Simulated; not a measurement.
`FBF` + `C[SiH2][GeH2][SH]` → `F[BH][GeH2][SH]` + `C[SiH2]F`  (redistribution)

Gas-phase electronic energies from the program, PBE0-D4/def2-TZVP geometries. CBS: MP2 limit from def2 TZ/QZ plus the TZ coupled-cluster correction, frozen cores. This one scheme is used for every species. DFT in def2-TZVPP. B3LYP here is the variant with VWN-RPA as its local correlation; programs differ in this. For Ge outer-core shells are correlated without core-valence functions, which leaves a few kJ/mol of doubt a bond. Scalar relativity is left out up to krypton. One conformer a species, not always the lowest.

```csv
level,ΔE (kJ/mol),difference from CCSD(T)/CBS
PBE-D4,70.1,10.8
r2SCAN-D4,64.7,5.4
PBE0-D4,70.7,11.4
B3LYP-D4,63.5,4.2
ωB97X-V,60.1,0.8
ωB97M-V,61.8,2.5
r2SCAN,63.4,4.1
PBE0,66.6,7.3
B3LYP,56.7,-2.6
HF/def2-TZVPP,53.3,-6.0
SCS-MP2/def2-TZVPP,58.4,-0.9
CCSD/def2-TZVPP,61.1,1.8
CCSD(T)/def2-TZVPP,63.3,4.0
MP2/def2-QZVPP,61.0,1.7
SCS-MP2/def2-QZVPP,55.7,-3.6
CCSD/CBS(def2),57.1,-2.2
CCSD(T)/CBS,59.3,0
```

Largest T1 diagnostic among the species: 0.013.

In def2-TZVPP, CCSD(T) changes the Hartree–Fock value by +10.0 kJ/mol (the triples alone add +2.2 kJ/mol) and MP2 changes it by +10.6 kJ/mol. The D4 term adds +6.8 kJ/mol with B3LYP and +4.1 kJ/mol with PBE0; it sums over pairs of atoms, weighted by their polarisabilities, and B3LYP, whose exchange is more repulsive, gets the larger term.

CCSD(T)/CBS has its own doubt, a few kJ/mol and more with outer-core shells, so smaller differences from it don't rank the levels.

Wall times of runs on species here (4 to 12 atoms): PBE-D4/def2-TZVPP single point (4 runs), 0.75 to 3.4 s each; B97M-V/def2-TZVPP single point (3 runs), 2.4 to 8 s each; MP2/def2-QZVPP single point (3 runs), 11 to 37 s each; PBE0-D4/def2-TZVP vibrational analysis (3 runs), 14 to 81 s each. They ran on 2 to 4 threads of AMD EPYC 7R13 or Arm Neoverse V1 (where recorded). Some hosts were shared, so the times are rough. The program was a development build.
